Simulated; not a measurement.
The numbers below are computed, except where a source is named.
Kinetic energies: the exact non-interacting value of the Kohn-Sham orbitals and orbital-free approximations, in hartree. Species: Al+ [Ne] 3s2; Cs+ [Xe]; Mg [Ne] 3s2; P3+ [Ne] 3s2. Level of theory: non-relativistic Kohn-Sham, exchange-only PBE, spin-polarised, spherical densities, point nucleus (a radial shooting solver on a logarithmic mesh with Libxc functionals). Every spin shell is full or empty, so the densities are truly spherical. Functionals are evaluated on that one density, not self-consistently.

functional          Al+      Cs+       Mg      P3+
exact           241.591  7552.97  199.547  338.451
Thomas-Fermi     222.91   7162.6   183.70   313.27
von Weizsacker   156.51   3042.5   132.21   211.65
TF + vW/5        254.21   7771.1   210.14   355.60
LC94             241.88   7556.4   199.66   339.07
revAPBEK         243.19   7572.8   200.79   340.80
Perdew 92        240.33   7501.3   198.42   336.83
Pearson          237.12   7484.2   195.54   332.88
LKT              321.71   8948.4   267.53   446.05
PG1              306.88   8647.1   255.05   425.88
DePristo-Kress   241.50   7543.3   199.28   338.65

Timing: 4 timed runs behind this took 0.17 to 0.31 s of wall time each, on one thread (processor not recorded).
